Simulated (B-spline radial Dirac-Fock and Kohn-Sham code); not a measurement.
**Magnetic form factor of the 5f shell of Cf¹⁰⁺**

System: californium as Cf¹⁰⁺ in the configuration [Xe] 4f14 5d10 5f6 6s2 6p2.

These are calculated numbers from an atomic code on a B-spline grid; the model is Dirac-Fock densities. ⟨j_K⟩ is the integral of the 5f radial density with the spherical Bessel function j_K(4πsr), s = sin θ/λ.

| s (Å⁻¹) | ⟨j0⟩ | ⟨j2⟩ | ⟨j4⟩ | ⟨j6⟩ |
| --- | --- | --- | --- | --- |
| 0 | 1.0000 | 0.0000 | 0.0000 | 0.0000 |
| 0.05 | 0.9807 | 0.0077 | 0.0000 | 0.0000 |
| 0.1 | 0.9248 | 0.0296 | 0.0004 | 0.0000 |
| 0.15 | 0.8384 | 0.0623 | 0.0017 | 0.0000 |
| 0.2 | 0.7302 | 0.1011 | 0.0049 | 0.0001 |
| 0.25 | 0.6100 | 0.1407 | 0.0107 | 0.0005 |
| 0.3 | 0.4876 | 0.1764 | 0.0194 | 0.0013 |
| 0.35 | 0.3714 | 0.2044 | 0.0311 | 0.0029 |
| 0.4 | 0.2673 | 0.2226 | 0.0449 | 0.0054 |
| 0.45 | 0.1792 | 0.2304 | 0.0599 | 0.0091 |
| 0.5 | 0.1085 | 0.2284 | 0.0750 | 0.0140 |
| 0.6 | 0.0169 | 0.2011 | 0.1010 | 0.0269 |
| 0.7 | -0.0217 | 0.1564 | 0.1167 | 0.0419 |
| 0.8 | -0.0270 | 0.1085 | 0.1203 | 0.0563 |
| 0.9 | -0.0159 | 0.0666 | 0.1135 | 0.0674 |
| 1 | 0.0002 | 0.0347 | 0.0995 | 0.0741 |
| 1.1 | 0.0150 | 0.0132 | 0.0820 | 0.0760 |
| 1.2 | 0.0258 | 0.0008 | 0.0638 | 0.0738 |
| 1.4 | 0.0341 | -0.0057 | 0.0323 | 0.0610 |
| 1.6 | 0.0300 | -0.0002 | 0.0117 | 0.0438 |

Radial moments of the shell: ⟨r²⟩ = 1.058, ⟨r⁴⟩ = 1.791, ⟨r⁶⟩ = 4.482 in powers of bohr.
